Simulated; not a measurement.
Fl9+, configuration [Rn] 5f13 6d6 (not the ground configuration).

All-electron calculation, scalar-relativistic Kohn-Sham, LDA (Slater exchange, Perdew-Wang correlation), spin-polarised, spherical densities, finite nucleus; open shells are filled with parallel spins first (spin-orbit coupling, left out, can overturn this in heavy ions); Fermi nuclear charge, rms radius 6.1 fm (estimated from 0.836 A^(1/3) + 0.57 fm). Program: a radial shooting solver on a logarithmic mesh with Libxc functionals.

Energy parts (eV):
total: -1338342.05
kinetic: 1799680.37
electron-nucleus: -3578163.39
Hartree: 458589.73
exchange-correlation: -18448.76

Orbitals (lengths in bohr, moments of r in powers of bohr):
| orbital | occ. | eigenvalue (eV) | <r^4> | <1/r> | <r> |
|---|---|---|---|---|---|
| 1s up | 1 | -201822.8 | 5.547e-08 | 196.1 | 0.009475 |
| 1s down | 1 | -201822.8 | 5.547e-08 | 196.1 | 0.009475 |
| 2s up | 1 | -41573.61 | 6.660e-06 | 46.29 | 0.03982 |
| 2s down | 1 | -41573.33 | 6.660e-06 | 46.29 | 0.03982 |
| 2p up | 3 | -30868.86 | 8.423e-06 | 32.16 | 0.04060 |
| 2p down | 3 | -30868.58 | 8.423e-06 | 32.16 | 0.04060 |
| 3s up | 1 | -11297.11 | 0.0002385 | 16.40 | 0.1042 |
| 3s down | 1 | -11296.68 | 0.0002385 | 16.40 | 0.1042 |
| 3p up | 3 | -8449.256 | 0.0003655 | 12.60 | 0.1145 |
| 3p down | 3 | -8448.788 | 0.0003654 | 12.60 | 0.1145 |
| 3d up | 5 | -6782.729 | 0.0002972 | 11.29 | 0.1059 |
| 3d down | 5 | -6782.249 | 0.0002972 | 11.29 | 0.1059 |
| 4s up | 1 | -3357.036 | 0.004436 | 7.157 | 0.2222 |
| 4s down | 1 | -3356.575 | 0.004436 | 7.156 | 0.2222 |
| 4p up | 3 | -2436.066 | 0.007402 | 5.739 | 0.2512 |
| 4p down | 3 | -2435.636 | 0.007399 | 5.739 | 0.2512 |
| 4d up | 5 | -1802.950 | 0.009016 | 5.122 | 0.2595 |
| 4d down | 5 | -1802.467 | 0.009011 | 5.122 | 0.2595 |
| 4f up | 7 | -1223.932 | 0.008080 | 4.756 | 0.2457 |
| 4f down | 7 | -1223.382 | 0.008074 | 4.757 | 0.2457 |
| 5s up | 1 | -990.8805 | 0.06270 | 3.407 | 0.4363 |
| 5s down | 1 | -989.6612 | 0.06266 | 3.408 | 0.4363 |
| 5p up | 3 | -681.1521 | 0.1165 | 2.760 | 0.5070 |
| 5p down | 3 | -679.8109 | 0.1163 | 2.761 | 0.5069 |
| 5d up | 5 | -447.8699 | 0.1948 | 2.365 | 0.5692 |
| 5d down | 5 | -446.4506 | 0.1941 | 2.366 | 0.5689 |
| 5f up | 7 | -234.9660 | 0.4048 | 1.955 | 0.6609 |
| 5f down | 6 | -233.3171 | 0.3993 | 1.959 | 0.6592 |
| 6s up | 1 | -295.5383 | 0.9645 | 1.591 | 0.8683 |
| 6s down | 1 | -293.2847 | 0.9537 | 1.597 | 0.8658 |
| 6p up | 3 | -206.0395 | 2.141 | 1.254 | 1.058 |
| 6p down | 3 | -203.0424 | 2.125 | 1.259 | 1.055 |
| 6d up | 5 | -137.0730 | 5.088 | 0.9902 | 1.305 |
| 6d down | 1 | -133.7603 | 5.167 | 0.9899 | 1.308 |

The highest occupied level is 6d down at -133.76 eV. Summed over all electrons, <r^2> = 35.41 bohr^2, which gives a Langevin (diamagnetic) susceptibility term of -28 x 10^-6 cm^3/mol. Spin moment in Bohr magnetons: 5. The spin density at the nucleus is -256.0 e/bohr^3 (1s -4.9, 2s -29.0, 3s -15.9, 4s 26.2, 5s -54.9, 6s -177.6).

The run behind this took 0.38 s (wall time) on one thread (processor not recorded).
